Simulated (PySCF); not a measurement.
**Relativistic effects on the NMR shieldings of SMILES [F][Hf]1([F])([F])([F])<-[NH2]CC[NH2]->1, C$_{2}$H$_{8}$F$_{4}$HfN$_{2}$**

Cartesian coordinates in Å; atom numbers follow the order of the lines, from 1:
```xyz
17

Hf   -1.2856   -1.3081    0.0177
F    -0.8718   -0.9113    1.8980
F    -0.9140   -0.8987   -1.8692
N     1.0982   -0.9195    0.0156
C     1.3977    0.4642   -0.3575
C     0.4402    1.4124    0.3437
N    -0.9423    1.0820   -0.0070
H     1.3995   -1.1173    0.9709
H     1.5745   -1.5774   -0.6008
H     2.4372    0.7506   -0.1229
H     1.2682    0.5476   -1.4473
H     0.5405    1.2991    1.4340
H     0.7033    2.4542    0.0923
H    -1.1576    1.3672   -0.9635
H    -1.6006    1.5550    0.6114
F    -3.1932   -0.9930    0.0293
F    -0.9227   -3.2077    0.0157
```

Calculated values (PySCF 2.14 with density-fitted X2C routines): GIAO shieldings, PBE0/pcSseg-1 (x2c-TZVPall-2c with s functions decontracted on Hf), gas phase, Gaussian nuclear model, structure from PBE0-D3(BJ)/def2-SVP.

Equivalent atoms are averaged.

Isotropic shieldings, SFX2C-1e:
```
          atoms  σ (ppm)
            Hf1     5251
          F2/F3    147.6
        F16/F17    108.0
          N4/N7    212.5
          C5/C6    141.3
  H8/H9/H14/H15    29.44
H10/H11/H12/H13    28.39
```

Task: Give the shieldings of the two-component calculation and the changes.

Result: 
```json
{"atoms": "Hf1", "place against the nearest atom past Zn": "itself", "spin change": "+3211", "σ, full (ppm)": "8462"}
{"atoms": "F2/F3", "place against the nearest atom past Zn": "bonded", "spin change": "-1.9", "σ, full (ppm)": "145.7"}
{"atoms": "F16/F17", "place against the nearest atom past Zn": "bonded", "spin change": "-5.9", "σ, full (ppm)": "102.2"}
{"atoms": "N4/N7", "place against the nearest atom past Zn": "bonded", "spin change": "-4.4", "σ, full (ppm)": "208.1"}
{"atoms": "C5/C6", "place against the nearest atom past Zn": "2 bonds away", "spin change": "+0.4", "σ, full (ppm)": "141.7"}
{"atoms": "H8/H9/H14/H15", "place against the nearest atom past Zn": "2 bonds away", "spin change": "+0.03", "σ, full (ppm)": "29.46"}
{"atoms": "H10/H11/H12/H13", "place against the nearest atom past Zn": "3 bonds away", "spin change": "-0.06", "σ, full (ppm)": "28.32"}
```

Spin change: spin–orbit X2C less spin-free X2C; at a heavy nucleus it also holds the spin-dependent field terms, which shield all compounds of the element alike (a few ppm at F already). Among H and C the largest spin change is at C5/C6 (2 bonds away): shielded by 0.4 ppm, so its chemical shift falls against a spin-free estimate.

Task: How much does spin–orbit coupling lower the total energy, and what happens to the HOMO–LUMO gap?

Result: With screened-nuclear spin–orbit coupling the energy falls by 267.2 eV, nearly all of it in the cores of the heavy atoms; the gap goes from 9.33 to 9.31 eV.

Of two timed runs behind this (inputs of 17 atoms), the shorter took 6.5 min of wall time and the longer 23 min, on one thread of Arm Neoverse N1. The hosts were shared, so the times are rough.
